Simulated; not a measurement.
Correlation energies from several functionals, in hartree. Species: Be [He] 2s2; Fr+ [Rn]; K4+ [Ne] 3s2 3p3. All-electron calculation, non-relativistic Kohn-Sham, exchange-only PBE, spin-polarised, spherical densities, point nucleus. Program: a radial shooting solver on a logarithmic mesh with Libxc functionals. Every spin shell is full or empty, so the densities are truly spherical. Functionals are evaluated on that one density, not self-consistently.

| functional | Be | Fr+ | K4+ |
|---|---|---|---|
| PW92 | -0.22366 | -9.0584 | -1.2613 |
| VWN5 | -0.22440 | -9.0942 | -1.2678 |
| Wigner | -0.18317 | -4.6561 | -0.71588 |
| LYP | -0.094955 | -4.6941 | -0.63283 |
| PW91 | -0.093164 | -5.7456 | -0.63746 |
| AM05 | -0.19573 | -8.5466 | -1.1446 |
| TPSS | -0.086032 | -5.3563 | -0.57893 |
| SCAN | -0.083062 | -5.3805 | -0.57388 |
| r2SCAN | -0.083241 | -5.4012 | -0.57967 |
| B95 | -0.092008 | -6.6665 | -0.69730 |
| Tao-Mo | -0.063615 | -5.2403 | -0.52688 |

Timing: 3 timed runs behind this needed 0.12 to 0.45 s of wall time each, on one thread (processor not recorded).
